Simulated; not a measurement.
A set of 12 reactions (ligand exchange), with CCSD(T)/CBS values in kJ/mol:

```json
{"reaction": "`BNBNC` + `OC[AsH2]` → `B[AsH]CO` + `CNBN`", "ΔE": "93.9"}
{"reaction": "`F[Si]([SiH3])(Cl)Cl` + `O[Si]S` → `[SiH3]O[Si]S` + `F[SiH](Cl)Cl`", "ΔE": "-102.3"}
{"reaction": "`O[SiH](O)/C=C\\[SiH2]Cl` + `[SH][GeH3]` → `Cl[SiH2][S][GeH3]` + `C=C[SiH](O)O`", "ΔE": "-64.1"}
{"reaction": "`FCOBO[SiH3]` + `[OH][GaH][F]` → `[F][GaH][O][SiH3]` + `OBOCF`", "ΔE": "-17.4"}
{"reaction": "`C[CH]([AlH2])[SiH2]Cl` + `O[SiH](O)S` → `O[SiH](O)S[SiH2]Cl` + `C[CH2][AlH2]`", "ΔE": "-33.4"}
{"reaction": "`[BH2][Ga]([BH2])[F]` + `Cl[SiH]1N[SiH2]1` → `BN1[SiH2][SiH]1Cl` + `[BH2][GaH][F]`", "ΔE": "-129.0"}
{"reaction": "`C=NBC[SiH3]` + `OC1=CS1` → `[SiH3]OC1=CS1` + `C=NBC`", "ΔE": "-86.9"}
{"reaction": "`[CH3][AlH][c]1ccccc1` + `[SiH3]S` → `[CH3][AlH][S][SiH3]` + `c1ccccc1`", "ΔE": "-124.1"}
{"reaction": "`O=C(O)[CH2][GeH3]` + `C[SeH]` → `C[Se][GeH3]` + `CC(=O)O`", "ΔE": "-67.6"}
{"reaction": "`[SiH3][SiH2][SnH3]` + `C=C(N)S` → `C=C(N)S[SiH3]` + `[SiH3][SnH3]`", "ΔE": "-51.6"}
{"reaction": "`BC(C)=S` + `[SH][GaH][Cl]` → `B[S][GaH][Cl]` + `CC=S`", "ΔE": "-48.4"}
{"reaction": "`OB(O[SiH3])O[SiH3]` + `[CH3][Al]([OH])[SiH3]` → `[CH3][Al]([SiH3])[O][SiH3]` + `OB(O)O[SiH3]`", "ΔE": "-32.1"}
```

Calculated with an electronic-structure code (gas phase, PBE0-D4/def2-TZVP geometries, no zero-point term in ΔE). CBS: MP2 limit from def2 TZ/QZ plus the TZ coupled-cluster correction, frozen cores. This one scheme is used for every species. Functionals use def2-TZVPP. B3LYP here is the variant with VWN-RPA as its local correlation; programs differ in this. Elements past krypton have def2 core potentials. For As, Ga, Ge, Se, Sn outer-core shells are correlated without core-valence functions, which leaves a few kJ/mol of doubt a bond. Scalar relativity is left out up to krypton. One conformer a species, not always the lowest. Close contacts that the SMILES don't draw, and that count in the energies: Cl···Al 2.56 Å in `C[CH]([AlH2])[SiH2]Cl`; S···B 2.13 Å in `BC(C)=S`.

Problem. Give the mean, mean absolute and largest difference (level minus CCSD(T)/CBS, kJ/mol) for: r2SCAN-D4, PBE0-D4, B3LYP-D4, ωB97X-V, ωB97M-V, B2PLYP, PBE, PBE0, MP2/def2-TZVPP, CCSD(T)/def2-TZVPP, HF/def2-QZVPP, MP2/def2-QZVPP, SCS-MP2/def2-QZVPP, HF/CBS(def2). (Estimate.)

Solution. The program gave:
```tsv
level	mean	mean absolute	largest
r2SCAN-D4	1.8	3.8	17.0
PBE0-D4	3.5	5.4	18.9
B3LYP-D4	0.3	4.1	-9.3
ωB97X-V	1.1	1.8	4.5
ωB97M-V	1.1	3.2	6.8
B2PLYP	-1.5	3.3	-7.4
PBE	6.0	6.7	27.4
PBE0	3.1	5.2	17.3
MP2/def2-TZVPP	-2.5	3.3	-9.9
CCSD(T)/def2-TZVPP	0.5	2.4	4.3
HF/def2-QZVPP	-10.3	10.6	-30.3
MP2/def2-QZVPP	-2.9	3.3	-8.9
SCS-MP2/def2-QZVPP	-3.6	4.1	-13.4
HF/CBS(def2)	-10.3	10.6	-30.7
```

The largest T1 diagnostic in the set is 0.019, for `BC(C)=S` (customary mark 0.02).

CCSD(T)/CBS is a level of theory with its own doubt, and the functionals carry their triple-zeta basis error, so these figures describe this set and don't rank the functionals.

Wall-clock times of runs on species here (5 to 17 atoms): PBE0-D4/def2-TZVPP single point (48 runs), 1 to 15 s each on 2 to 4 threads, plus one NVIDIA H100 GPU for 3 of the runs; r2SCAN-D4/def2-TZVPP single point (48 runs), 1.6 to 16 s each on 2 to 4 threads, plus one NVIDIA H100 GPU for 3 of the runs; B97M-V/def2-TZVPP single point (42 runs), 3.1 to 25 s each on 2 to 4 threads, plus one NVIDIA H100 GPU for one of the runs; wB97M-V/def2-TZVPP single point (48 runs), 3.6 to 39 s each on 2 to 4 threads, plus one NVIDIA H100 GPU for 3 of the runs; PBE0-D4/def2-TZVP relaxation (48 runs), 6 s to 3.7 min each on 2 to 4 threads, plus one NVIDIA H100 GPU for 5 of the runs; PBE0-D4/def2-TZVP vibrational analysis (40 runs), 28 s to 2.8 min each on 2 to 4 threads, plus one NVIDIA H100 GPU for 2 of the runs. They ran on various AMD EPYC, Arm Neoverse and Intel Xeon processors (where recorded). Some hosts and some GPUs were shared with other jobs. The program was a development build.
